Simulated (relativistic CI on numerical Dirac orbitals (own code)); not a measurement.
**What each ingredient does to the levels of Pa XX**

Base calculation: Dirac-Coulomb-Breit CI, KLI orbitals optimised for each configuration, QED by a radiative potential, unscaled Slater integrals.

Configuration list (outside the closed core [Kr] 4d10 4f14): 5s2.5p6.5d4, 5s2.5p6.5d3.5f, 5s2.5p5.5d5, 5s2.5p6.5d3.6s, 5s2.5p6.5d3.5g, 5s.5p6.5d5, 5s2.5p6.5d3.6p, 5s2.5p6.5d2.5f.6s, 5s2.5p6.5d2.6s.6p, 5s2.5p6.5d3.6d, 5s.5p6.5d4.5f, 5s2.5p6.5d2.6s2, 5s2.5p6.5d.5f.6s2, 5s2.5p6.5d.5g.6s2, 5s2.5p6.5d.6s2.6p, 5p6.5d6, 5p5.5d7. Double excitations out of closed p, d and f shells are left out; levels of such configurations are missing from the list, as are those of other unlisted configurations, and high levels can miss mixing partners.

The lowest level and the first level of each name with at least 55 % of one term (blank where a level has no safe partner in the second run):

```
              Level  Base (cm⁻¹)  Shift (cm⁻¹)
   5s2.5p6.5d4 3P_0            0             0
   5s2.5p6.5d4 5D_1        57419            -1
   5s2.5p6.5d4 5D_0       132054             0
   5s2.5p6.5d4 3H_5       150373            +6
   5s2.5p6.5d4 3G_4       164585            +7
   5s2.5p6.5d4 3D_1       225294            +5
   5s2.5p6.5d4 3G_5       227734            +6
   5s2.5p6.5d4 1S_0       265458           +14
   5s2.5p6.5d4 1D_2       279634           +16
5s2.5p6.5d3.6s 5F_1       879812         +8315
```

At this charge energies of transitions that change n are usually good to better than 1 %, and those within a shell (Δn = 0) to a few per cent. Terms inside the open d or f shell come out 10 to 20 % too wide with unscaled integrals.

**Question.** One thing was changed in a second run, which moved the levels as shown. Which?
A. QED terms removed
B. P86 correlation estimate
C. one mean potential for all configurations
D. configuration mixing switched off
E. Breit term removed

**Answer.** B. P86 correlation estimate. A correlation estimate moves all levels of a configuration together before mixing; mixed levels move by a weighted share.

LS names give the leading component of a level, which can be under half, so a name can repeat, a term be missing and a line seem to break the LS rules.

Timing: of two timed runs behind this, the shorter needed 3.8 s of wall time and the longer 3.9 s, on one thread of Arm Neoverse N1. The hosts were shared, so the times are rough.
